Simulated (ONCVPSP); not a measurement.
## LDA (Perdew-Wang 92) ONCV dataset for Nd (Z = 60), scalar-relativistic all-electron reference.

Input for ONCVPSP 4.0.1:

```
# ATOM AND REFERENCE CONFIGURATION
# atsym  z   nc   nv     iexc    psfile
  Nd 60.00    9    4  -001012      upf
#
#   n    l    f
    1    0    2.00
    2    0    2.00
    2    1    6.00
    3    0    2.00
    3    1    6.00
    3    2   10.00
    4    0    2.00
    4    1    6.00
    4    2   10.00
    4    3    4.00
    5    0    2.00
    5    1    6.00
    6    0    1.00
#
# PSEUDOPOTENTIAL AND OPTIMIZATION
# lmax
    3
#
#   l,   rc,      ep,       ncon, nbas, qcut
    0    2.20    0.00    4    8    4.30
    1    2.50    0.00    3    7    6.90
    2    2.55    0.15    4    7    4.30
    3    1.20    0.00    3    8   15.50
#
# LOCAL POTENTIAL
# lloc, lpopt,  rc(5),   dvloc0
    4    5    1.00    0.00
#
# VANDERBILT-KLEINMAN-BYLANDER PROJECTORs
# l, nproj, debl
    0    2    3.20
    1    2    0.50
    2    2    3.80
    3    2    2.70
#
# MODEL CORE CHARGE
# icmod, fcfact, rcfact
    2    0.25    1.05
#
# LOG DERIVATIVE ANALYSIS
# epsh1, epsh2, depsh
   -3.00    5.00    0.02
#
# OUTPUT GRID
# rlmax, drl
    6.00    0.01
#
# TEST CONFIGURATIONS
# ncnf
    4
# nvcnf
#   n    l    f
    4
    4    3    4.00
    5    0    2.00
    5    1    6.00
    6    0    2.00
#
    4
    4    3    4.00
    5    0    2.00
    5    1    6.00
    6    0    0.00
#
    4
    4    3    3.00
    5    0    2.00
    5    1    6.00
    6    0    0.00
#
    5
    4    3    4.00
    5    0    2.00
    5    1    6.00
    6    0    1.00
    6    1    1.00
#
```

Command:

```bash
oncvpsp.x < Nd.dat > Nd.out
```

Output (shortened: citation, most of the input echo, consistency checks and plot data are left out):

```
ONCVPSP  (Optimized Norm-Conservinng Vanderbilt PSeudopotential)
scalar-relativistic version 4.0.1

#   n    l    f        energy (Ha)
    1    0    2.00    -1.5936874E+03
    2    0    2.00    -2.5799099E+02
    2    1    6.00    -2.3075991E+02
    3    0    2.00    -5.6123140E+01
    3    1    6.00    -4.7534868E+01
    3    2   10.00    -3.5591299E+01
    4    0    2.00    -1.1319196E+01
    4    1    6.00    -8.5044731E+00
    4    2   10.00    -4.5030538E+00
    4    3    4.00    -2.9093320E-01
    5    0    2.00    -1.7134145E+00
    5    1    6.00    -1.0359456E+00
    6    0    1.00    -3.1052310E-01

Reference configufation results
  iterations    34
  all-electron total energy (Ha)   -9.61687757D+03

Begin loop to  construct optimized pseudo wave functions
and semi-local pseudopoentials for all angular momenta

Calculating optimized projector #   1

 for l=   0

    Fraction of norm inside rc  0.919857
    Optimizing pswf for qcut=   4.30 a_B^-1,  ecut=   9.24 Ha
    Residual kinetic energy error=  2.91D-04 Ha

    Energy error per electron        Cutoff
         Ha          eV             Ha
         0.01000     0.27211        5.48
         0.00100     0.02721        8.08
         0.00010     0.00272       20.63
         0.00001     0.00027       37.32

Calculating optimized projector #   2

 for l=   0

    Fraction of norm inside rc  0.063739
    Optimizing pswf for qcut=   4.30 a_B^-1,  ecut=   9.24 Ha
    Residual kinetic energy error=  2.08D-04 Ha

    Energy error per electron        Cutoff
         Ha          eV             Ha
         0.01000     0.27211        3.00
         0.00100     0.02721        7.58
         0.00010     0.00272       10.92
         0.00001     0.00027       35.27

WARNING wellstate: negative energy specified for n= 6 l=  1
WARNING scattering state with energy  0.25000000
WARNING will be used for the first projector

   Wellstate for l =  1  n =  7
     eigenvalue =   0.2500
     asymptotic potential =   0.7500
     half-point radius =  7.5634

Calculating optimized projector #   1

 for l=   1

    Fraction of norm inside rc  0.895338
    Optimizing pswf for qcut=   6.90 a_B^-1,  ecut=  23.84 Ha
    Residual kinetic energy error=  3.94D-09 Ha

    Energy error per electron        Cutoff
         Ha          eV             Ha
         0.01000     0.27211        4.67
         0.00100     0.02721       12.06
         0.00010     0.00272       15.43
         0.00001     0.00027       18.06

Calculating optimized projector #   2

 for l=   1

    Fraction of norm inside rc  0.074545
    Optimizing pswf for qcut=   6.90 a_B^-1,  ecut=  23.84 Ha
    Residual kinetic energy error=  2.16D-09 Ha

    Energy error per electron        Cutoff
         Ha          eV             Ha
         0.01000     0.27211        3.76
         0.00100     0.02721       10.18
         0.00010     0.00272       14.22
         0.00001     0.00027       17.16

WARNING wellstate: moderately localized bound state found for n= 5 l=  2
WARNING scattering state with energy  0.05000000
WARNING will be used for the first projector

   Wellstate for l =  2  n =  6
     eigenvalue =   0.0500
     asymptotic potential =   0.5500
     half-point radius =  8.3882

   Wellstate for l =  2  n =  8
     eigenvalue =   3.8500
     asymptotic potential =   4.3500
     half-point radius =  4.0069

Calculating optimized projector #   1

 for l=   2

    Fraction of norm inside rc  0.160214
    Optimizing pswf for qcut=   4.31 a_B^-1,  ecut=   9.28 Ha
    Residual kinetic energy error=  1.20D-05 Ha

    Energy error per electron        Cutoff
         Ha          eV             Ha
         0.01000     0.27211        4.34
         0.00100     0.02721        6.28
         0.00010     0.00272        7.97
         0.00001     0.00027        9.67

Calculating optimized projector #   2

 for l=   2

    Fraction of norm inside rc  0.171399
    Optimizing pswf for qcut=   4.31 a_B^-1,  ecut=   9.28 Ha
    Residual kinetic energy error=  3.13D-04 Ha

    Energy error per electron        Cutoff
         Ha          eV             Ha
         0.01000     0.27211        8.06
         0.00100     0.02721        9.14
         0.00010     0.00272       12.92
         0.00001     0.00027       26.14

   Wellstate for l =  3  n =  6
     eigenvalue =   2.4091
     asymptotic potential =   2.9091
     half-point radius =  3.1215

Calculating optimized projector #   1

 for l=   3

    Fraction of norm inside rc  0.674461
    Optimizing pswf for qcut=  15.49 a_B^-1,  ecut= 119.96 Ha
    Residual kinetic energy error=  2.81D-06 Ha

    Energy error per electron        Cutoff
         Ha          eV             Ha
         0.01000     0.27211       78.00
         0.00100     0.02721       90.61
         0.00010     0.00272      100.81
         0.00001     0.00027      109.78

Calculating optimized projector #   2

 for l=   3

    Fraction of norm inside rc  0.059765
    Optimizing pswf for qcut=  15.49 a_B^-1,  ecut= 119.96 Ha
    Residual kinetic energy error=  4.37D-07 Ha

    Energy error per electron        Cutoff
         Ha          eV             Ha
         0.01000     0.27211       73.89
         0.00100     0.02721       89.15
         0.00010     0.00272      100.85
         0.00001     0.00027      109.48

Construct Vanderbilt / Kleinmman-Bylander projectors

B matrix Hermiticity error, ll=   0
   1   2    1.1224E-04

  Orthonormal projector coefficients  1.4373E+01  1.2437E+00

B matrix Hermiticity error, ll=   1
   1   2   -8.2439E-05

  Orthonormal projector coefficients  1.0211E+01  7.3901E-01

B matrix Hermiticity error, ll=   2
   1   2   -1.0331E-04

  Orthonormal projector coefficients  7.6764E+00  7.4893E-01

B matrix Hermiticity error, ll=   3
   1   2   -4.1272E-04

  Orthonormal projector coefficients -1.5715E+01 -4.2662E+00

Model core correction analysis
  based on d2Exc/dn_idn_j

d2excae - all-electron derivatives

   -1.674153D-02   -1.298132D-02   -1.052717D-02   -2.584976D-03
   -1.298107D-02   -2.300688D-02   -2.050088D-02   -2.463525D-03
   -1.052693D-02   -2.050086D-02   -2.079105D-02   -4.535727D-03
   -2.583020D-03   -2.463135D-03   -4.533500D-03   -3.530440D-02

d2excps - pseudofunction derivatives with no core correction

   -5.006351D-02   -2.653472D-02   -1.643779D-02   -4.098898D-03
   -2.653612D-02   -2.676063D-02   -2.273149D-02   -2.939348D-03
   -1.643818D-02   -2.273148D-02   -2.315521D-02   -4.740003D-03
   -4.097198D-03   -2.939007D-03   -4.737785D-03   -3.536265D-02

rms 2nd derivative error    9.944919E-03

amplitude prefactor, scale prefactor
    8.9763    1.1847

d2excps - pseudofunction derivatives with core correction

   -2.764639D-02   -1.742548D-02   -1.250081D-02   -3.064191D-03
   -1.742543D-02   -2.103808D-02   -1.966302D-02   -2.359831D-03
   -1.250062D-02   -1.966288D-02   -2.110334D-02   -4.467835D-03
   -3.062251D-03   -2.359425D-03   -4.465605D-03   -3.529880D-02

rms 2nd derivative error    3.279458E-03

Pseudoatom total energy  -57.467645

Diagnostic tests using Vanderbilt-Kleinman-Bylander pseudopotentials
  1 or more projectors used as specified by nproj input data

   l    rcore       rmatch      e in        delta e   norm test  slope test

   0   2.2019351   2.2687906  -1.7134145   0.0000004   1.0001178   1.0001162
   0   2.2019351   2.2687906  -0.3105231   0.0000019   1.0000282   1.0000244

   1   2.5116556   2.5879149  -1.0359456  -0.0000021   1.0000611   1.0000627
   1   2.5116556   2.5879149   0.2500000   0.0000023   1.0004960   1.0004960

   2   2.5571372   2.6347775   0.0500000   0.0000004   1.0000418   1.0000418
   2   2.5571372   2.6347775   3.8500000   0.0000139   1.0001845   1.0001845

   3   1.2033957   1.2399334  -0.2909332   0.0000084   1.0001884   1.0001075
   3   1.2033957   1.2399334   2.4090668   0.0000375   1.0004966   1.0004966

 Testing for bound ghosts
   n   l    E NL Schr. Eq   E Basis Diag.   E Cutoff

       0                       -6.491290     54.46  WARNING - GHOST(-)
   1   0       -1.713414       -1.713413     54.46
   2   0       -0.310521       -0.284457     54.46

   2   1       -1.035948       -1.035941     35.47

   3   2       -0.276921       -0.274782     40.00

   4   3       -0.290925       -0.280389    268.21

 Testing for highly-localized positive-energy ghosts
       l    <radius>/rc     E Basis Diag.   E Cutoff

       1        0.188975        0.388452     35.47  WARNING - GHOST(+)

       2        0.802232        6.842723     40.00  WARNING - GHOST(+)

Test configuration 0

   n   l     f        eae           eps        diff
   1   0  2.0000-1593.68742545
   2   0  2.0000 -257.99098976
   2   1  6.0000 -230.75990595
   3   0  2.0000  -56.12314027
   3   1  6.0000  -47.53486812
   3   2 10.0000  -35.59129905
   4   0  2.0000  -11.31919560
   4   1  6.0000   -8.50447306
   4   2 10.0000   -4.50305382
   4   3  4.0000   -0.29093320   -0.29092484    8.36D-06
   5   0  2.0000   -1.71341450   -1.71341407    4.23D-07
   5   1  6.0000   -1.03594565   -1.03594777   -2.12D-06
   6   0  1.0000   -0.31052310   -0.31052117    1.93D-06

    Total energies and differences
      AE_ref= -9.61687757D+03  AE_tst= -9.61687757D+03  dif=  0.00D+00
      PS_ref= -5.74676446D+01  PS_tst= -5.74676446D+01  dif=  1.42D-14
      PSP excitation error= -1.42D-14

Test configuration 1

   n   l     f        eae           eps        diff
   1   0  2.0000-1593.46655049
   2   0  2.0000 -257.77120625
   2   1  6.0000 -230.53998052
   3   0  2.0000  -55.90478670
   3   1  6.0000  -47.31648363
   3   2 10.0000  -35.37277840
   4   0  2.0000  -11.10029460
   4   1  6.0000   -8.28537040
   4   2 10.0000   -4.28360576
   4   3  4.0000   -0.07129623   -0.07091245    3.84D-04
   5   0  2.0000   -1.49119386   -1.49147018   -2.76D-04
   5   1  6.0000   -0.81452532   -0.81461107   -8.58D-05
   6   0  2.0000   -0.13357346   -0.13359922   -2.58D-05

    Total energies and differences
      AE_ref= -9.61687757D+03  AE_tst= -9.61709807D+03  dif= -2.20D-01
      PS_ref= -5.74676446D+01  PS_tst= -5.76879166D+01  dif= -2.20D-01
      PSP excitation error= -2.21D-04

Test configuration 2

   n   l     f        eae           eps        diff
   1   0  2.0000-1593.94549930
   2   0  2.0000 -258.24734430
   2   1  6.0000 -231.01645148
   3   0  2.0000  -56.37742342
   3   1  6.0000  -47.78919238
   3   2 10.0000  -35.84581999
   4   0  2.0000  -11.57409428
   4   1  6.0000   -8.75962593
   4   2 10.0000   -4.75862864
   4   3  4.0000   -0.54603776   -0.54686573   -8.28D-04
   5   0  2.0000   -1.97161252   -1.97136702    2.46D-04
   5   1  6.0000   -1.29185186   -1.29173311    1.19D-04

    Total energies and differences
      AE_ref= -9.61687757D+03  AE_tst= -9.61647388D+03  dif=  4.04D-01
      PS_ref= -5.74676446D+01  PS_tst= -5.70638705D+01  dif=  4.04D-01
      PSP excitation error= -8.35D-05

Test configuration 3

   n   l     f        eae           eps        diff
   1   0  2.0000-1594.58053919
   2   0  2.0000 -258.90550995
   2   1  6.0000 -231.67110501
   3   0  2.0000  -57.06725469
   3   1  6.0000  -48.47824049
   3   2 10.0000  -36.53198691
   4   0  2.0000  -12.24260628
   4   1  6.0000   -9.42175801
   4   2 10.0000   -5.40903728
   4   3  3.0000   -1.14356401   -1.14424251   -6.78D-04
   5   0  2.0000   -2.48740798   -2.49860832   -1.12D-02
   5   1  6.0000   -1.77273184   -1.77206693    6.65D-04

    Total energies and differences
      AE_ref= -9.61687757D+03  AE_tst= -9.61563744D+03  dif=  1.24D+00
      PS_ref= -5.74676446D+01  PS_tst= -5.62277993D+01  dif=  1.24D+00
      PSP excitation error=  2.85D-04

Test configuration 4

   n   l     f        eae           eps        diff
   1   0  2.0000-1593.51091445
   2   0  2.0000 -257.81513890
   2   1  6.0000 -230.58394580
   3   0  2.0000  -55.94807090
   3   1  6.0000  -47.35977774
   3   2 10.0000  -35.41614503
   4   0  2.0000  -11.14396195
   4   1  6.0000   -8.32914948
   4   2 10.0000   -4.32758136
   4   3  4.0000   -0.11540422   -0.11554501   -1.41D-04
   5   0  2.0000   -1.53690616   -1.53699738   -9.12D-05
   5   1  6.0000   -0.85965480   -0.85956536    8.94D-05
   6   0  1.0000   -0.15918421   -0.15918810   -3.89D-06
   6   1  1.0000   -0.06736688   -0.06736498    1.90D-06

    Total energies and differences
      AE_ref= -9.61687757D+03  AE_tst= -9.61700884D+03  dif= -1.31D-01
      PS_ref= -5.74676446D+01  PS_tst= -5.75988447D+01  dif= -1.31D-01
      PSP excitation error= -6.65D-05
```

Note: ghosts flagged at negative energy: s at -176.6 eV; GHOST(+) flagged for p at 10.6 eV, d at 186.2 eV. A true bound ghost makes a file unfit for plane-wave use.

The run took about 8.1 s on one core of a shared server CPU.
